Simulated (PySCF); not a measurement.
Magnetic shielding above rings: a mixed set.

Probes without a nucleus sit at each ring's centroid and 1 Å off its mean plane on both sides; NICS is minus the shielding there, NICSzz its component along the normal. Level: GIAO PBE0/pcSseg-1 (PySCF, non-relativistic, gas phase) on the GFN2-xTB geometries, one conformer each. Atom numbers follow the mapped SMILES.

**Question.** Order these rings by mean NICS(1)zz, lowest (most negative) first (ppm).
A. ring P3–C6–C7–C8–C9–C10 in `[CH2:1]=[CH:2][P+:3]1([CH2:4][CH3:5])[CH:6]=[CH:7][CH2:8][CH:9]=[CH:10]1` (charge +1)
B. ring N5–C6–N7–N8–C9 in `[cH:1]1[cH:2][cH:3][c:4](-[n:5]2[cH:6][n:7][n:8][cH:9]2)[cH:10][cH:11]1`
C. ring C2–C3–C4–C5–C6–N8 in `[F:1][c:2]1[cH:3][cH:4][cH:5][c:6]([F:7])[n:8]1`
D. ring C1–P2–C3–P4–C5–P6 in `[cH:1]1[p:2][cH:3][p:4][cH:5][p:6]1`
E. ring C3–C4–C5 in `[CH:1]#[C:2][c:3]1[cH:4][c+:5]1[CH2:6][S@:7]([CH3:8])=[O:9]` (charge +1)
F. ring C3–C4–C5–P6 in `[CH2:1]=[CH:2][C@@H:3]1[CH2:4][CH2:5][P@@+:6]1([CH3:7])[C:8]#[C:9][CH3:10]` (charge +1)
G. ring C3–C4–Si6 in `[CH3:1][O:2][C@@H:3]1[C@H:4]([CH3:5])[Si@@H:6]1[SH:7]`

**Answer.** B (-28.6), C (-26.3), E (-24.5), D (-23.1), G (-11.7), A (-0.1), F (3.7).

```
                    SMILES                                                          ring  NICS(0)  NICS(1)  NICS(1)zz  HOMA  rms pucker (Å)  ring atoms with four or more neighbours
        c1ccc(-n2cnnc2)cc1           5-membered ring with 3 N; formal bonds all aromatic    -10.5    -10.7      -28.6  0.87            0.00                                        0
              Fc1cccc(F)n1             6-membered ring with N; formal bonds all aromatic    -10.4    -10.9      -26.3  0.99            0.00                                        0
     C#Cc1c[c+]1C[S@](C)=O  3-membered carbocycle; bonds drawn aromatic by RDKit's count    -25.6    -14.5      -24.5  0.92            0.00                                        0
                  c1pcpcp1           6-membered ring with 3 P; formal bonds all aromatic     -5.3     -9.3      -23.1  0.88            0.00                                        0
CO[C@@H]1[C@H](C)[Si@@H]1S              3-membered ring with Si; formal bonds all single    -21.4     -7.1      -11.7     –            0.00                                        3
      C=C[P+]1(CC)C=CCC=C1       6-membered ring with P; formal bonds 2 double, 4 single      0.1     -2.1       -0.1     –            0.00                                        2
C=C[C@@H]1CC[P@@+]1(C)C#CC               4-membered ring with P; formal bonds all single     -3.0     -1.9        3.7     –            0.13                                        4
```

NICS(0) gives another order. The isotropic NICS(1) gives another order. Over the 4 rings with a HOMA value its correlation coefficient with NICS(1)zz is 0.02. HOMA uses Krygowski's 1993 parameters; it is left out where a ring has a four-coordinate atom, a triple bond, no multiple bond or a kind of bond without parameters. NICS(1) and NICS(1)zz are means over the two faces.

Cost: 7 timed runs behind this (PBE0/pcSseg-1 NMR shielding; inputs of 9 to 24 atoms) took 15 s to 2.1 min of wall time each (median 45 s), on one thread of various AMD EPYC, Arm Neoverse and Intel Xeon processors (where recorded). Some hosts were shared, so the times are rough.
